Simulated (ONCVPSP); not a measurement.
## PBE ONCV dataset for aluminium (Al), scalar-relativistic all-electron reference.

The input file (ONCVPSP 4.0.1):

```
# ATOM AND REFERENCE CONFIGURATION
# atsym  z   nc   nv     iexc    psfile
  Al 13.00    1    4        4      upf
#
#   n    l    f
    1    0    2.00
    2    0    2.00
    2    1    6.00
    3    0    2.00
    3    1    1.00
#
# PSEUDOPOTENTIAL AND OPTIMIZATION
# lmax
    1
#
#   l,   rc,      ep,       ncon, nbas, qcut
    0    1.20    0.00    5   10   13.10
    1    1.00    0.00    3    7   11.30
#
# LOCAL POTENTIAL
# lloc, lpopt,  rc(5),   dvloc0
    4    5    0.70    1.00
#
# VANDERBILT-KLEINMAN-BYLANDER PROJECTORs
# l, nproj, debl
    0    2    2.80
    1    2    3.90
#
# MODEL CORE CHARGE
# icmod, fcfact, rcfact
    3    5.75    1.65
#
# LOG DERIVATIVE ANALYSIS
# epsh1, epsh2, depsh
   -5.00    5.00    0.04
#
# OUTPUT GRID
# rlmax, drl
    6.00    0.01
#
# TEST CONFIGURATIONS
# ncnf
    4
# nvcnf
#   n    l    f
    4
    2    0    2.00
    2    1    6.00
    3    0    2.00
    3    1    0.00
#
    4
    2    0    2.00
    2    1    6.00
    3    0    1.00
    3    1    0.00
#
    4
    2    0    2.00
    2    1    6.00
    3    0    0.00
    3    1    0.00
#
    4
    2    0    2.00
    2    1    5.00
    3    0    2.00
    3    1    1.00
#
```

Command:

```bash
oncvpsp.x < Al.dat > Al.out
```

The program printed (shortened: citation, most of the input echo, consistency checks and plot data are left out):

```
ONCVPSP  (Optimized Norm-Conservinng Vanderbilt PSeudopotential)
scalar-relativistic version 4.0.1

#   n    l    f        energy (Ha)
    1    0    2.00    -5.5533531E+01
    2    0    2.00    -3.9749958E+00
    2    1    6.00    -2.5593353E+00
    3    0    2.00    -2.8491419E-01
    3    1    1.00    -9.9667823E-02

Reference configufation results
  iterations    25
  all-electron total energy (Ha)   -2.42684666D+02

Begin loop to  construct optimized pseudo wave functions
and semi-local pseudopoentials for all angular momenta

Calculating optimized projector #   1

 for l=   0

    Fraction of norm inside rc  0.962447
    Optimizing pswf for qcut=  13.11 a_B^-1,  ecut=  85.99 Ha
    Residual kinetic energy error=  9.26D-09 Ha

    Energy error per electron        Cutoff
         Ha          eV             Ha
         0.01000     0.27211       18.68
         0.00100     0.02721       26.20
         0.00010     0.00272       52.84
         0.00001     0.00027       64.47

Calculating optimized projector #   2

 for l=   0

    Fraction of norm inside rc  0.051485
    Optimizing pswf for qcut=  13.11 a_B^-1,  ecut=  85.99 Ha
    Residual kinetic energy error=  3.51D-08 Ha

    Energy error per electron        Cutoff
         Ha          eV             Ha
         0.01000     0.27211       13.22
         0.00100     0.02721       19.38
         0.00010     0.00272       47.25
         0.00001     0.00027       64.14

Calculating optimized projector #   1

 for l=   1

    Fraction of norm inside rc  0.893236
    Optimizing pswf for qcut=  11.31 a_B^-1,  ecut=  63.96 Ha
    Residual kinetic energy error=  2.68D-04 Ha

    Energy error per electron        Cutoff
         Ha          eV             Ha
         0.01000     0.27211       49.74
         0.00100     0.02721       58.48
         0.00010     0.00272      120.05

Calculating optimized projector #   2

 for l=   1

    Fraction of norm inside rc  0.018455
    Optimizing pswf for qcut=  11.31 a_B^-1,  ecut=  63.96 Ha
    Residual kinetic energy error=  4.46D-05 Ha

    Energy error per electron        Cutoff
         Ha          eV             Ha
         0.01000     0.27211       36.78
         0.00100     0.02721       50.48
         0.00010     0.00272       60.61
         0.00001     0.00027       91.91

Construct Vanderbilt / Kleinmman-Bylander projectors

B matrix Hermiticity error, ll=   0
   1   2    2.8781E-04

  Orthonormal projector coefficients  9.2051E+00  1.3455E+00

B matrix Hermiticity error, ll=   1
   1   2    1.3156E-04

  Orthonormal projector coefficients -8.5150E+00 -3.2958E+00

Model core correction analysis
  based on d2Exc/dn_idn_j

d2excae - all-electron derivatives

   -7.671914D-02   -6.884869D-02   -3.790257D-03   -1.607644D-03
   -6.884998D-02   -7.337476D-02   -4.118777D-03   -2.123495D-03
   -3.789660D-03   -4.118273D-03   -3.680580D-02   -2.766072D-02
   -1.607649D-03   -2.123536D-03   -2.765875D-02   -2.849600D-02

d2excps - pseudofunction derivatives with no core correction

   -7.994632D-02   -7.025078D-02   -4.347878D-03   -1.874230D-03
   -7.025166D-02   -7.186560D-02   -4.005737D-03   -2.032417D-03
   -4.348070D-03   -4.005231D-03   -3.684727D-02   -2.766809D-02
   -1.874300D-03   -2.032470D-03   -2.766612D-02   -2.849316D-02

rms 2nd derivative error    1.043783E-03

rmatch, rhocmatch    0.2157   70.7710

Teter function model core charge with specified parameters

d2excps - pseudofunction derivatives with core correction

   -6.796230D-02   -6.793402D-02   -3.504062D-03   -1.763521D-03
   -6.793337D-02   -7.156651D-02   -3.820474D-03   -1.996945D-03
   -3.503388D-03   -3.819956D-03   -3.678860D-02   -2.765999D-02
   -1.763514D-03   -1.997003D-03   -2.765802D-02   -2.849116D-02

rms 2nd derivative error    2.264559E-03

Pseudoatom total energy  -79.214165

Diagnostic tests using Vanderbilt-Kleinman-Bylander pseudopotentials
  1 or more projectors used as specified by nproj input data

   l    rcore       rmatch      e in        delta e   norm test  slope test

   0   1.2009731   1.2374373  -3.9749958   0.0000100   1.0001522   1.0001340
   0   1.2009731   1.2374373  -0.2849142   0.0000051   1.0000338   1.0000248

   1   1.0036768   1.0341506  -2.5593353  -0.0001583   1.0000723   1.0000465
   1   1.0036768   1.0341506  -0.0996678   0.0000058   1.0000822   1.0000723

 Testing for bound ghosts
   n   l    E NL Schr. Eq   E Basis Diag.   E Cutoff

   1   0       -3.974986       -3.974983    311.36
   2   0       -0.284909       -0.132623    311.36

   2   1       -2.559494       -2.559074    221.34
   3   1       -0.099662        0.422325    221.34

 Testing for highly-localized positive-energy ghosts
       l    <radius>/rc     E Basis Diag.   E Cutoff

Test configuration 0

   n   l     f        eae           eps        diff
   1   0  2.0000  -55.53353116
   2   0  2.0000   -3.97499583   -3.97498585    9.98D-06
   2   1  6.0000   -2.55933530   -2.55949359   -1.58D-04
   3   0  2.0000   -0.28491419   -0.28490912    5.07D-06
   3   1  1.0000   -0.09966782   -0.09966201    5.81D-06

    Total energies and differences
      AE_ref= -2.42684666D+02  AE_tst= -2.42684666D+02  dif=  0.00D+00
      PS_ref= -7.92141649D+01  PS_tst= -7.92141649D+01  dif=  4.26D-14
      PSP excitation error= -4.26D-14

Test configuration 1

   n   l     f        eae           eps        diff
   1   0  2.0000  -55.84548693
   2   0  2.0000   -4.28139008   -4.28105070    3.39D-04
   2   1  6.0000   -2.86614977   -2.86541303    7.37D-04
   3   0  2.0000   -0.54427607   -0.54425179    2.43D-05

    Total energies and differences
      AE_ref= -2.42684666D+02  AE_tst= -2.42472946D+02  dif=  2.12D-01
      PS_ref= -7.92141649D+01  PS_tst= -7.90024558D+01  dif=  2.12D-01
      PSP excitation error=  1.17D-05

Test configuration 2

   n   l     f        eae           eps        diff
   1   0  2.0000  -56.31071886
   2   0  2.0000   -4.73212529   -4.73326773   -1.14D-03
   2   1  6.0000   -3.31704612   -3.31633888    7.07D-04
   3   0  1.0000   -0.87271849   -0.87278481   -6.63D-05

    Total energies and differences
      AE_ref= -2.42684666D+02  AE_tst= -2.41766424D+02  dif=  9.18D-01
      PS_ref= -7.92141649D+01  PS_tst= -7.82959040D+01  dif=  9.18D-01
      PSP excitation error= -1.89D-05

Test configuration 3

psatom: WARNING lschvkbb convergence error n,l,iter=   3   1   4
ea(ii),et,emin,emax -1.077027E-01 -1.184729E-01 -1.184729E-01 -1.184729E-01
run_config: WARNING for fully non-local PS atom, stg. 1
 WARNING no output for configuration 4

Test configuration 4

   n   l     f        eae           eps        diff
   1   0  2.0000  -56.83747944
   2   0  2.0000   -4.94360841   -4.93843503    5.17D-03
   2   1  5.0000   -3.55574418   -3.51213010    4.36D-02
   3   0  2.0000   -0.66981699   -0.66999320   -1.76D-04
   3   1  1.0000   -0.42396237   -0.42240597    1.56D-03

    Total energies and differences
      AE_ref= -2.42684666D+02  AE_tst= -2.39641338D+02  dif=  3.04D+00
      PS_ref= -7.92141649D+01  PS_tst= -7.61901421D+01  dif=  3.02D+00
      PSP excitation error=  1.93D-02
```

The run took about 2.9 s on one core of a shared server CPU.
